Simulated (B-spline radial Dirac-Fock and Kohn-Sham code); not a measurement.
## Internal conversion coefficients of Ac at 78.8 keV

Z = 89 (actinium), transition energy 78.8 keV. The computed values come from an atomic code on a B-spline grid: a Dirac-Hartree-Slater potential of the neutral atom with a Latter tail (no hole, which puts coefficients of high multipoles low close above an edge), finite nucleus with surface currents. The K shell is not open to conversion at this energy. Subshells that would emit electrons below 1 keV are left out.

| subshell | electron energy (keV) | E3 | E5 | M1 | M4 | M5 |
| --- | --- | --- | --- | --- | --- | --- |
| L1 | 58.96 | 15.9 | 3120 | 4.71 | 7280 | 63900 |
| L2 | 59.72 | 443 | 101000 | 0.550 | 1090 | 11300 |
| L3 | 62.93 | 301 | 64600 | 0.0320 | 44800 | 777000 |
| M1 | 73.80 | 5.47 | 1450 | 1.12 | 3030 | 34200 |
| M2 | 74.14 | 133 | 42100 | 0.145 | 450 | 5600 |
| M3 | 74.89 | 89.7 | 23000 | 0.00847 | 16700 | 347000 |
| M4 | 75.43 | 4.71 | 30000 | 0.000654 | 339 | 8990 |
| M5 | 75.58 | 6.91 | 25000 | 0.000366 | 1540 | 78300 |
| total |  | 1080 | 336000 | 7.01 | 83400 | 1.51e+06 |

Q: For a pure M4 transition, what fraction of decays emits a photon?

A: 1/(1 + α) = 1.20e-05 with the total α = 83400; the total includes the outer subshells that are not listed.
